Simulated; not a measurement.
Question: All-electron atom: Es+ in [Hg] 5f11 6p5 7s1 6f1 (not the ground configuration). All-electron calculation, Dirac Kohn-Sham, BLYP, spin-unpolarised, spherical densities, point nucleus; open shells are shared between the two j in proportion to 2j + 1. Program: a radial shooting solver on a logarithmic mesh with Libxc functionals. Some entries of the table are withheld. Estimate them.

orbital      occ.  eigenvalue (eV)  r(max) (bohr)
1s1/2           2        -138998.4       0.007033
2s1/2           2        -26720.51        0.04315
2p1/2           2        -25810.79        0.03011
2p3/2           4        -20251.70        0.04002
3s1/2           2        -6908.130         0.1224
3p1/2           2              (1)         0.1128
3p3/2           4              (2)         0.1323
3d3/2           4        -4566.553         0.1011
3d5/2           6        -4314.216         0.1062
4s1/2           2        -1842.541         0.2716
4p1/2           2        -1654.152         0.2670
4p3/2           4        -1301.332         0.3039
4d3/2           4              (3)         0.2906
4d5/2           6              (4)         0.3008
4f5/2           6        -562.1987         0.2515
4f7/2           8        -544.8559         0.2559
5s1/2           2        -432.3945         0.5536
5p1/2           2        -355.4749         0.5658
5p3/2           4        -264.8836         0.6397
5d3/2           4        -153.8153         0.6785
5d5/2           6        -140.4233         0.7018
6s1/2           2         -72.7925          1.163
6p1/2     1.66667         -49.9570          1.260
6p3/2     3.33333         -35.6417          1.471
5f5/2     4.71429         -20.2210         0.8396
5f7/2     6.28571         -18.3889         0.8575
7s1/2           1         -13.7675          2.857
6d3/2           0         -12.3043          1.998
6d5/2           0         -11.4123          2.107
7p1/2           0          -9.3252          3.393
7p3/2           0          -7.6374          3.973
6f5/2    0.428571          -2.3493          7.203
6f7/2    0.571429          -2.3387          7.253

Answer: 
(1) 3p1/2 eigenvalue (eV): -6497.447
(2) 3p3/2 eigenvalue (eV): -5191.768
(3) 4d3/2 eigenvalue (eV): -1009.570
(4) 4d5/2 eigenvalue (eV): -946.7157

Cost: the calculation behind this took 0.38 s (wall time) on one thread of Arm Neoverse N1. The host was shared with other jobs.
